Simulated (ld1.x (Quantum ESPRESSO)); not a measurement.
# Rh (Z = 45): excitation energies, all-electron against TM

* Element: rhodium (Rh)
* Generator: ld1.x (Quantum ESPRESSO) 7.5
* Type: norm-conserving Troullier–Martins (Kleinman–Bylander form)
* Functional: BLYP
* Relativity: fully relativistic
* Frozen core: [Ar] 3d10 4s2
* Valence charge: 15
* Reference configuration: 4p6 4d8 5s1 5p0
* Partial waves: 5s (bound): rc 2.40 bohr; 4p (bound): rc 1.85 bohr; 4d (bound): rc 1.90 bohr
* Local potential: the d channel
* Core correction: a·sin(br)/r model core inside 1.20 bohr

Open shells are filled in proportion to 2j + 1 (rel_dist='average').

Energies are relative to the spin-unpolarised reference configuration 4p6 4d8 5s1 5p0; without spin polarisation the order of configurations can differ from experiment. The d channel is local and has no spin–orbit splitting in the pseudo-atom.

| valence configuration | charge | ΔE all-electron (eV) | error AE − PS (meV) |
| --- | --- | --- | --- |
| 4p6 4d8 5s0 5p0 | +1 | 7.550 | -8.4 |
| 4p6 4d7 5s0 5p0 | +2 | 26.989 | +4.4 |
| 4p6 4d6 5s0 5p0 | +3 | 59.386 | +10 |
| 4p6 4d8.5 5s0.5 5p0 | 0 | -0.567 | -6.5 |
| 4p6 4d7 5s2 5p0 | 0 | 2.353 | -29 |
| 4p6 4d8 5s0.5 5p0 | +0.5 | 2.946 | -1.6 |
| 4p6 4d8 5s0 5p1 | 0 | 3.627 | +10.0 |

Levels in the configuration 4p6 4d8.5 5s0.5 5p0:

```json
{"level": "4p j=1/2", "all-electron (eV)": "-51.454", "pseudo (eV)": "-51.417"}
{"level": "4p j=3/2", "all-electron (eV)": "-47.548", "pseudo (eV)": "-47.512"}
{"level": "4d j=3/2", "all-electron (eV)": "-4.868", "pseudo (eV)": "-4.631"}
{"level": "4d j=5/2", "all-electron (eV)": "-4.491", "pseudo (eV)": "-4.631"}
{"level": "5s j=1/2", "all-electron (eV)": "-3.872", "pseudo (eV)": "-3.885"}
```

Note: ghost state, extra bound levels that the all-electron valence spectrum of the same l lacks: s at -93.6 eV. A true bound ghost makes a file unfit for plane-wave use.

Time and hardware: the calculation behind this took 2.1 s of wall time on one thread (processor not recorded).
